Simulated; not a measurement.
A set of 12 reactions (substitution), with CCSD(T)/CBS values in kJ/mol:

| reaction | ΔE |
| --- | --- |
| `FCc1ccccc1` + NH₃ → `NCc1ccccc1` + H–F | -15.0 |
| `C#CC(=N)S` + CH₃OH → `C#COC` + `N=CS` | 67.3 |
| `CCCCC` + `BO` → `BOCCC` + `CC` | 35.4 |
| `CCCOC` + `O=CO` → `COCCOC=O` + CH₄ | 28.4 |
| `C[CH](C)[Ge][NH2]` + `[NH2][Sn]([Cl])([Cl])[Cl]` → `CC(C)[NH][Sn]([Cl])([Cl])[Cl]` + `[NH2][GeH]` | 34.0 |
| `[CH3][Ge]([OH])([OH])[OH]` + `[F][Al]([F])[SH]` → `C[S][Al]([F])[F]` + `[OH][GeH]([OH])[OH]` | 69.9 |
| `CCS[Si](O)(O)O` + `CBO` → `CBOCC` + `O[Si](O)(O)S` | 30.8 |
| `CC1=CC1C` + `[OH][Zr]([F])([F])[Br]` → `C[O][Zr]([F])([F])[Br]` + `CC1C=C1` | 64.2 |
| `N=C(S)CO` + H₂Te → `N=C(S)[TeH]` + CH₃OH | 19.6 |
| `N#CCC(F)(F)F` + `[OH][SnH2][F]` → `[F][SnH2][O]C(F)(F)F` + `CC#N` | -28.7 |
| `C=CC(=C)Cl` + H₂Te → `C=CC(=C)[TeH]` + HCl | -25.5 |
| `FCc1ccccc1` + `N=O` → `O=Nc1ccccc1` + `CF` | -20.3 |

Computed with an electronic-structure code on PBE0-D4/def2-TZVP structures; ΔE is electronic, products minus reactants. CBS: MP2 limit from def2 TZ/QZ plus the TZ coupled-cluster correction, frozen cores. This one scheme is used for every species. DFT in def2-TZVPP. B3LYP here is the variant with VWN-RPA as its local correlation; programs differ in this. def2 core potentials past Kr. For Br, Ge, Sn, Te, Zr outer-core shells are correlated without core-valence functions, which leaves a few kJ/mol of doubt a bond. Scalar relativity is left out up to krypton. One conformer a species, not always the lowest.

Q: Give the mean, mean absolute and largest difference (level minus CCSD(T)/CBS, kJ/mol) for: PBE-D4, r2SCAN-D4, PBE0-D4, B3LYP-D4, ωB97M-V, B2PLYP, PBE, r2SCAN, PBE0, HF/def2-TZVPP, MP2/def2-TZVPP, SCS-MP2/def2-QZVPP, HF/CBS(def2), MP2/CBS(def2). (Estimate.)

A: Computed: 
| level | mean | mean absolute | largest |
| --- | --- | --- | --- |
| PBE-D4 | -2.2 | 5.6 | -16.4 |
| r2SCAN-D4 | -1.7 | 7.4 | -17.3 |
| PBE0-D4 | -0.7 | 5.2 | 11.3 |
| B3LYP-D4 | -3.5 | 6.9 | -12.3 |
| ωB97M-V | 0.0 | 5.7 | -11.9 |
| B2PLYP | -1.9 | 5.7 | 10.5 |
| PBE | -1.9 | 7.4 | -18.2 |
| r2SCAN | -1.6 | 7.7 | -17.9 |
| PBE0 | -0.4 | 7.1 | 15.8 |
| HF/def2-TZVPP | -2.6 | 12.7 | 21.5 |
| MP2/def2-TZVPP | 0.8 | 3.1 | -6.2 |
| SCS-MP2/def2-QZVPP | -0.4 | 1.5 | -4.5 |
| HF/CBS(def2) | -3.2 | 12.7 | 21.2 |
| MP2/CBS(def2) | 1.1 | 5.7 | -8.5 |

The largest T1 diagnostic in the set is 0.016, for `O=CO` (customary mark 0.02).

CCSD(T)/CBS is a level of theory with its own doubt, and the functionals carry their triple-zeta basis error, so these figures describe this set and don't rank the functionals.

Wall-clock times of runs on species here (2 to 17 atoms): PBE0-D4/def2-TZVPP single point (45 runs), 0.15 to 12 s each on 2 to 8 threads, plus one NVIDIA H100 GPU for 6 of the runs; r2SCAN-D4/def2-TZVPP single point (45 runs), 0.5 to 14 s each on 2 to 8 threads, plus one NVIDIA H100 GPU for 6 of the runs; CCSD(T)/def2-TZVPP single point (45 runs), 0.25 s to 14 min each on 2 to 8 threads, plus one NVIDIA H100 GPU for 12 of the runs; PBE0-D4/def2-TZVP vibrational analysis (33 runs), 1.2 s to 10 min each on 2 to 8 threads, plus one NVIDIA H100 GPU for 4 of the runs. They ran on various AMD EPYC, Arm Neoverse and Intel Xeon processors (where recorded). Some hosts and some GPUs were shared, and the program was a development build.
